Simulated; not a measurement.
Results of a calculation; reference values are marked as such.
Question: Numerical settings for the thorium ion Th+, [Rn] 6d1 7s2. Level of theory: scalar-relativistic Kohn-Sham, LDA (Slater exchange, Perdew-Wang correlation), spin-polarised, spherical densities, point nucleus; open shells are filled with parallel spins first (spin-orbit coupling, left out, can overturn this in heavy ions) (a radial shooting solver on a logarithmic mesh with Libxc functionals). The defaults (mesh step 0.008 in ln r, mesh end at 40 bohr or more with all orbitals vanishing there, Anderson mixing 0.5 over 9 steps, residual threshold near 1e-9 with the energy settled to 1e-9 hartree or 1e-11 of itself, here a cap of 91 iterations) give E = -26434.028 hartree and 6d at -9.890 eV in 14 iterations. Run on one thread of a shared host, so times are rough (Arm Neoverse N1): 0.46 s of CPU time, 0.46 s wall, 14 iterations on 2686 mesh points. One setting is changed at a time: mesh step in ln r 0.012; mesh step in ln r 0.08; mesh step in ln r 0.05; mesh end (bohr) 5; mesh end (bohr) 12; residual threshold 1e-16; residual threshold 0.1; mixing 0.05; linear mixing, mixing 0.2; linear mixing, mixing 0.8; mixing history 20; iteration cap 5. Which runs fail to converge, and which converge to a wrong energy?

Answer: Not converged within the cap: mesh step in ln r 0.08; residual threshold 1e-16; iteration cap 5. Settings that end as converged yet miss the energy by more than 1 mhartree: mesh end (bohr) 5 (+0.282 hartree).
